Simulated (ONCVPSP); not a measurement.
Building the ONCV potential for samarium (PBE, scalar-relativistic).

Sm, optimised norm-conserving Vanderbilt (ONCV), made with ONCVPSP 4.0.1 (PBE, scalar-relativistic). Core [Kr] 4d10 5s2, reference 4f6 5p6 6s2. Waves: 6s: rc 1.45 bohr, ncon 4, nbas 7, qcut 5.4 1/bohr, 2 projectors, debl 2.2 Ha; 5p: rc 2.00 bohr, ncon 4, nbas 7, qcut 6.8 1/bohr, 2 projectors, debl 2.9 Ha; d scattering state at 0.23 Ha: rc 1.75 bohr, ncon 4, nbas 7, qcut 5.8 1/bohr, 2 projectors, debl 2.3 Ha; 4f: rc 1.35 bohr, ncon 4, nbas 9, qcut 11.4 1/bohr, 3 projectors, debl 1.4 Ha. Local part: polynomial inside 0.95 bohr (lpopt 5, dvloc0 -1 Ha). Core correction: Teter function, fcfact 3.25, rcfact 1.5.

All-electron outer shells of the reference configuration (PBE, scalar-relativistic, ld1.x):

```
shell  level (eV)  outermost node (bohr)  outermost maximum (bohr)
   5p      -23.23                   0.73                      1.43
   6s       -3.58                   1.70                      3.66
   4f       -2.47                      –                      0.61
```

(1) Is a potential produced?

Results:

(1) No. ONCVPSP 4.0.1 stopped with "ERROR pspot: first pseudo wave function has node, program will stop": the optimised pseudo-wave of the first projector has a node, so the radial equation cannot be inverted for a potential. The 6s radius of 1.45 bohr lies inside the outermost node of the all-electron wave at 1.70 bohr. It happened in the s channel.

Cost: the ONCVPSP run behind this lasted 0.52 s of wall time on one thread (processor not recorded).
